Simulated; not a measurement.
Species: Th III. Configuration: [Rn] 5f1 6d1. All-electron calculation, scalar-relativistic Kohn-Sham, BLYP, spin-polarised, spherical densities, point nucleus; open shells are filled with parallel spins first (spin-orbit coupling, left out, can overturn this in heavy ions). Program: a radial shooting solver on a logarithmic mesh with Libxc functionals.

Unscreened Slater integrals over Kohn-Sham orbitals (hartree). They are taken over the spin-up orbitals.

\begin{tabular}{lr}
integral & value \\ \hline
F0(5f,5f) & 0.55261 \\
F2(5f,5f) & 0.26632 \\
F4(5f,5f) & 0.17037 \\
F6(5f,5f) & 0.12375 \\
F0(5f,6d) & 0.37362 \\
F2(5f,6d) & 0.14199 \\
F4(5f,6d) & 0.081143 \\
G1(5f,6d) & 0.10824 \\
G3(5f,6d) & 0.075982 \\
G5(5f,6d) & 0.055865 \\
F0(5f,6p) & 0.50057 \\
F2(5f,6p) & 0.23839 \\
G2(5f,6p) & 0.18461 \\
G4(5f,6p) & 0.13152 \\
F0(5f,6s) & 0.56321 \\
G3(5f,6s) & 0.19428 \\
F0(6d,6d) & 0.31427 \\
F2(6d,6d) & 0.16839 \\
F4(6d,6d) & 0.11264 \\
F0(6d,6p) & 0.36611 \\
F2(6d,6p) & 0.17216 \\
G1(6d,6p) & 0.18282 \\
G3(6d,6p) & 0.11510 \\
F0(6d,6s) & 0.38134 \\
G2(6d,6s) & 0.087310 \\
F0(6p,6p) & 0.47349 \\
F2(6p,6p) & 0.25916 \\
F0(6p,6s) & 0.51646 \\
G1(6p,6s) & 0.32286 \\
F0(6s,6s) & 0.58004 \\
\end{tabular}

Derived for the open shells (J is the average intra-shell exchange parameter used in DFT+U). 5f: F4/F2 = 0.640, F6/F2 = 0.465, J = (286 F2 + 195 F4 + 250 F6)/6435 = 0.02181 hartree. 6d: Racah B = F2/49 - 5 F4/441 = 0.002159 hartree, C = 35 F4/441 = 0.008940 hartree, C/B = 4.14, F4/F2 = 0.669, J = (F2 + F4)/14 = 0.02007 hartree.

The calculation behind this needed 0.51 s of wall time on one thread (processor not recorded).
